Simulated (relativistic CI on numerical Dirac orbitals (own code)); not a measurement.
## Th59+: q coefficients and field-shift factors

Method of calculation: Dirac-Coulomb-Breit CI, orbitals from a KLI potential per configuration, derivatives by finite differences, unscaled Slater integrals, QED left out (own radial code, finite nucleus).

CI space (outside the closed core [Ar] 3d10): 4s2 4p, 4s 4p2, 4s2 4d, 4p3, 4s2 4f, 4s 4p 4d, 4s 4p 4f, 4p 4d2. Levels of other configurations are missing.

With x = (α/α₀)² − 1 an excitation energy changes as ω = ω₀ + qx; K = 2q/ω₀ is the relative enhancement. Terms are leading LS components, so labels can repeat. The field-shift factor is F = δν/δ⟨r²⟩ for the transition from the lowest level.

Lowest level 4s2 4p 2P°_1/2.

```
           Level  ω₀ (cm⁻¹)   q (cm⁻¹)      K  F (GHz/fm²)
   4s 4p2 4P_1/2    1173191     313500  0.534       -10500
  4s2 4p 2P°_3/2    2259888  3.082e+06   2.73        -1350
   4s 4p2 4P_3/2    3271298   3.37e+06   2.06       -11700
   4s 4p2 2D_5/2    3371786  3.379e+06      2       -11700
   4s 4p2 2D_3/2    3510706  3.368e+06   1.92       -11200
   4s 4p2 2P_1/2    3535157  3.367e+06    1.9       -11700
   4s2 4d 2D_3/2    4068115  3.208e+06   1.58        -1770
   4s2 4d 2D_5/2    4511978  3.698e+06   1.64        -1380
     4p3 2P°_3/2    4650605  3.685e+06   1.58       -21600
4s 4p 4d 4F°_3/2    4964782  3.481e+06    1.4       -11800
4s 4p 4d 4F°_5/2    5056821  3.503e+06   1.39       -11700
4s 4p 4d 4D°_1/2    5206602  3.511e+06   1.35       -11700
4s 4p 4d 4D°_3/2    5230489  3.531e+06   1.35       -12000
4s 4p 4d 4P°_5/2    5520764  3.972e+06   1.44       -11700
4s 4p 4d 4F°_7/2    5592016  3.995e+06   1.43       -11600
   4s 4p2 4P_5/2    5595300  6.428e+06    2.3       -12900
4s 4p 4d 2F°_5/2    5661772      4e+06   1.41       -11800
4s 4p 4d 2D°_3/2    5682270  4.007e+06   1.41       -12100
   4s 4p2 2S_1/2    5790976  6.448e+06   2.23       -13000
   4s 4p2 2P_3/2    5831855  6.436e+06   2.21       -13000
  4s2 4f 2F°_5/2    6336854  3.718e+06   1.17        -1300
  4s2 4f 2F°_7/2    6483883  3.842e+06   1.19        -1330
     4p3 4S°_3/2    6872601  6.735e+06   1.96       -23200
```

At this charge energies of transitions that change n are usually good to better than 1 %, and those within a shell (Δn = 0) to a few per cent.
